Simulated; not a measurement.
Exchange energies: the exact (Fock) value of the Kohn-Sham orbitals and density-functional approximations, in hartree. Species: Al2+ [Ne] 3s1; Fr4+ [Hg] 6p3. Method: non-relativistic Kohn-Sham, exchange-only LDA, spin-polarised, spherical densities, point nucleus; computed with a radial shooting solver on a logarithmic mesh with Libxc functionals. Every spin shell is full or empty, so the densities are truly spherical. Functionals are evaluated on that one density, not self-consistently.

functional      Al2+      Fr4+
exact       -17.5910  -393.108
LDA          -16.101   -378.55
PBE          -17.504   -391.64
PBEsol       -16.953   -386.14
revPBE       -17.592   -391.96
PW91         -17.576   -393.14
PW86         -17.708   -391.33
OPTX         -17.598   -400.80
WC           -17.299   -390.61
AM05         -16.309   -379.28
G96          -17.620   -394.82
APBE         -17.715   -393.87
TPSS         -17.655   -391.22
r2SCAN       -17.612   -392.23
Tao-Mo       -17.600   -389.71
MVS          -17.566   -393.25

Of two timed runs behind this, the shorter took 0.17 s of wall time and the longer 0.43 s, on one thread (processor not recorded).
